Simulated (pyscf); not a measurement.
PySCF, gas phase, ωB97X-D3(BJ)/def2-SVP geometries.

SMILES: [O]=[Mo]([O]B)[SiH3]
```xyz
10

B      0.9343    -0.7795     1.5950
O      0.1065    -1.1733     0.5979
Mo    -1.3980    -1.1921    -0.5397
O     -2.9602    -1.3059    -0.0504
Si    -1.4538     1.0972    -1.5440
H      0.6714     0.2226     2.2244
H      1.9185    -1.4507     1.8214
H     -2.0844     1.1637    -2.9054
H     -2.1574     2.0885    -0.6758
H     -0.0377     1.5659    -1.7183
```

Problem. How much does it cost (ΔH, 298 K, ωB97M-D3(BJ)/def2-TZVP) to split H₂B–O–Mo(=O)–SiH₃ [singlet] at its B–O bond into BH₂• + [O=Mo(=O)–SiH₃]•?

Solution. B–O to BH₂• + [O=Mo(=O)–SiH₃]•: 94.7 kcal/mol. The 7 functionals that were run give +77.3 (r²SCAN) to +95.7 kcal/mol (M06-2X). In [O=Mo(=O)–SiH₃]• the oxygen of the cut bond is drawn doubly bonded to Mo, so the spin is not drawn at the cut. Other isomers of H₂B–O–Mo(=O)–SiH₃ [singlet], [O=Mo(=O)–SiH₃]• were not searched in full and may lie lower. The restricted singlet of H₂B–O–Mo(=O)–SiH₃ is unstable towards spin polarisation, so a lower state exists, from which the split would cost more; the triplet was not compared here. The Mo radical was treated with a single determinant; other states, and whether the spin sits on metal or ligand, were not checked. Elements past Kr carry the def2 core potentials, without spin-orbit coupling.
